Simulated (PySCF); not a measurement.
# Correlation energy of At (astatine, neutral)

[Xe] 4f14 5d10 6s1 6p6, 2S determinant (an excited configuration). Calculation: PySCF 2.14, in aug-cc-pVTZ-PP with ECP60MDF; a scalar-relativistic core potential. Frozen: 5s2 5p6 5d10; 7 electrons correlated.

```tsv
level	correlation energy (mhartree)
CCSD	-259.29
(T)	-221.46
CCSD(T)	-480.75
```

Diagnostics: T1 = 0.081, D1 = 0.2814, largest double amplitude 1.001.

Problem. Is a single reference adequate?

Solution. Not fully. T1 exceeds 0.03, a sign that the reference determinant is poor. A double-excitation amplitude exceeds 0.15, a sign of near-degeneracy.
